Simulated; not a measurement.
A set of 12 reactions (group exchange), with CCSD(T)/CBS values in kJ/mol:

| reaction | ΔE |
| --- | --- |
| `N[Si](O)(S)Cl` + `CC(=O)C=O` → `N[Si](S)(Cl)C=O` + `CC(=O)O` | 96.6 |
| `CC(F)CO` + `[SiH3][GeH3]` → `O[CH2][GeH2][SiH3]` + `CCF` | 19.6 |
| `OCC[SiH3]` + `O[SiH3]` → `O[SiH2]CC[SiH3]` + H₂O | -83.5 |
| `N[Si](O)(S)Cl` + `C=CCC` → `C[Si](N)(O)S` + `C=CCCl` | 122.8 |
| `CO[Si](N)(O)F` + SiH₄ → `CO[Si](N)(F)[SiH3]` + H₂O | 127.2 |
| `NCC(O)(F)F` + `BF` → `OC(F)(F)BF` + CH₃NH₂ | 17.7 |
| `[CH3][AlH][GeH2][NH2]` + CH₄ → `[CH3][AlH][GeH2][CH3]` + NH₃ | 7.1 |
| `CB[BH][GaH2]` + `CC#N` → `N#CC[BH][GaH2]` + `BC` | 11.3 |
| `N[Si](O)(S)Cl` + `C=N` → `N=C[Si](N)(O)S` + HCl | 100.5 |
| `CN([SiH3])[SiH2]O` + `C[SiH](O)F` → `O[SiH2]C[SiH](O)F` + `CN[SiH3]` | 50.7 |
| `C[Se][SiH2]N` + `[OH][AlH2]` → `C[Se][AlH][OH]` + `N[SiH3]` | -47.6 |
| `O[C]1([GaH2])C=N1` + `CN(C)[SiH3]` → `C[N]([SiH3])[GaH2]` + `CC1(O)C=N1` | -129.6 |

Program: an electronic-structure code. Geometries: PBE0-D4/def2-TZVP. ΔE: electronic, gas phase. CCSD(T)/CBS adds triple-zeta CCSD(T) − MP2 to the extrapolated MP2 energy (def2 sets, frozen cores). This one scheme is used for every species. Functionals use def2-TZVPP. B3LYP here is the variant with VWN-RPA as its local correlation; programs differ in this. For Ga, Ge, Se outer-core shells are correlated without core-valence functions, which leaves a few kJ/mol of doubt a bond. Scalar relativity is left out up to krypton. Each species was taken in one conformer, which may not be the lowest.

(1) Give the mean, mean absolute and largest difference (level minus CCSD(T)/CBS, kJ/mol) for: PBE0-D4, B3LYP-D4, ωB97M-V, B2PLYP, PBE, r2SCAN, PBE0, B3LYP, MP2/def2-TZVPP, SCS-MP2/def2-TZVPP, CCSD(T)/def2-TZVPP, HF/def2-QZVPP, MP2/def2-QZVPP, SCS-MP2/def2-QZVPP. (An estimate is asked.)

The largest T1 diagnostic in the set is 0.015, for `CC(=O)C=O` (customary mark 0.02).

CCSD(T)/CBS is a level of theory with its own doubt, and the functionals carry their triple-zeta basis error, so these figures describe this set and don't rank the functionals.

## Answers

(1) The calculation gave: 
```
             level  mean  mean absolute  largest
           PBE0-D4  -1.2            5.0    -15.7
          B3LYP-D4   0.7            4.3     -9.8
           ωB97M-V   1.5            3.2      7.4
            B2PLYP   2.1            4.1     12.3
               PBE  -2.0            9.8    -23.5
            r2SCAN   1.6            5.0     14.4
              PBE0  -0.2            5.8    -15.2
             B3LYP   2.2            6.9     19.9
    MP2/def2-TZVPP   1.0            3.0      9.2
SCS-MP2/def2-TZVPP   2.2            3.8     12.8
CCSD(T)/def2-TZVPP   0.6            1.8      5.2
     HF/def2-QZVPP   8.0           11.3     33.1
    MP2/def2-QZVPP   0.8            3.3      6.4
SCS-MP2/def2-QZVPP   1.9            3.5     10.2
```

Wall-clock times of runs on species here (2 to 15 atoms): PBE0-D4/def2-TZVPP single point (45 runs), 0.2 to 10 s each on 2 to 4 threads, plus one NVIDIA H100 GPU for 5 of the runs; wB97M-V/def2-TZVPP single point (45 runs), 0.55 to 26 s each on 2 to 4 threads, plus one NVIDIA H100 GPU for 5 of the runs; MP2/def2-QZVPP single point (34 runs), 4.3 to 52 s each on 2 to 4 threads, plus one NVIDIA H100 GPU for 5 of the runs; PBE0-D4/def2-TZVP vibrational analysis (37 runs), 0.8 s to 3.7 min each on 2 to 4 threads, plus one NVIDIA H100 GPU for one of the runs. They ran on various AMD EPYC, Arm Neoverse and Intel Xeon processors (where recorded). Some hosts and some GPUs were shared with other jobs. The program was a development build.
